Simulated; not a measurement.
Total energies of cis-[Fe(NCS)2(en)2]+ (C6H16FeN6S2⁺) from the program at PBE0-D4/def2-TZVP, gas phase (1 Eh = 27.2114 eV = 2625.5 kJ/mol). The reference geometry is relaxed at r2SCAN-D4/def2-SVP.

| state | geometry | energy (Eh) |
| --- | --- | --- |
| charge 1 sextet | reference | -2625.91254 |
| charge 0 quintet | reference | -2626.12336 |
| charge 1 doublet | relaxed at r2SCAN-D4/def2-SVP | -2625.89167 |
| charge 1 quartet | relaxed at r2SCAN-D4/def2-SVP | -2625.88996 |

Single mean-field runs in def2-TZVP are fitted with def2-universal-jkfit.

Other spin states of the ions weren't run at this level and may lie lower.

Work out the vertical electron affinity, to the quintet.

E(charge 1 sextet) − E(charge 0 quintet) = -2625.91254 − (-2626.12336) = 0.21082 Eh = 5.74 eV.

Which of the charge 1 states is lowest, and how far above it are the others?

The sextet. doublet: -2625.89167 − (-2625.91254) = 0.02087 Eh = 54.8 kJ/mol; quartet: -2625.88996 − (-2625.91254) = 0.02258 Eh = 59.3 kJ/mol.

At PBE0-D4/def2-TZVP the charge 1 quartet is spin-contaminated (final ⟨S²⟩ up to 4.00, 3.75 for a pure state).

Run times: 4 timed runs behind this (PBE0-D4/def2-TZVP single point; inputs of 31 atoms) took 13 to 20 s of wall time each, on one NVIDIA H100 GPU, with 2 threads of AMD EPYC 7R13. The hosts and some GPUs were shared with other jobs. The program was a development build.
